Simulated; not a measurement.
The numbers below are computed, except where a source is named.
Question: These are the eigenvalues of the occupied orbitals of an atom or ion with whole-number occupations (hartree). Code: a radial shooting solver on a logarithmic mesh with Libxc functionals. Model: Dirac Kohn-Sham, PBE, spin-unpolarised, spherical densities, finite nucleus; Fermi nuclear charge, rms radius of each element as measured or else 0.836 A^(1/3) + 0.57 fm.

orbital  eigenvalue
1s1/2     -4250.117
2s1/2     -794.0088
2p1/2     -766.4778
2p3/2     -625.8500
3s1/2     -200.5994
3p1/2     -187.8933
3p3/2     -155.4943
3d3/2     -135.0603
3d5/2     -128.4843
4s1/2     -51.26961
4p1/2     -45.50801
4p3/2     -37.06240
4d3/2     -27.80274
4d5/2     -26.24877
4f5/2     -14.08320
4f7/2     -13.67843
5s1/2     -11.55156
5p1/2      -9.31079
5p3/2      -7.31529
5d3/2      -4.01840
5d5/2      -3.72232
6s1/2      -1.96851
6p1/2      -1.32168
6p3/2      -0.99580
5f5/2      -0.35766
7s1/2      -0.34104
5f7/2      -0.32688
6d3/2      -0.30250
6d5/2      -0.28095

Which element is it, and in what charge state? The configuration may be excited. Open shells, if any, are shared by 2j + 1.

Answer: Z = 92, uranium, charge +1: U+ in [Rn] 5f3 6d1 7s1. The list shows which subshells hold electrons but not how many an open one holds; the 1s level, -4250.1 hartree, gives Z - s = 92.2 by -(Z - s)^2/2, which with screening and relativity narrows Z to a few neighbours, and the depths of the outer levels then fix element, charge and occupations together.

The run behind this took 0.19 s on one thread (processor not recorded).
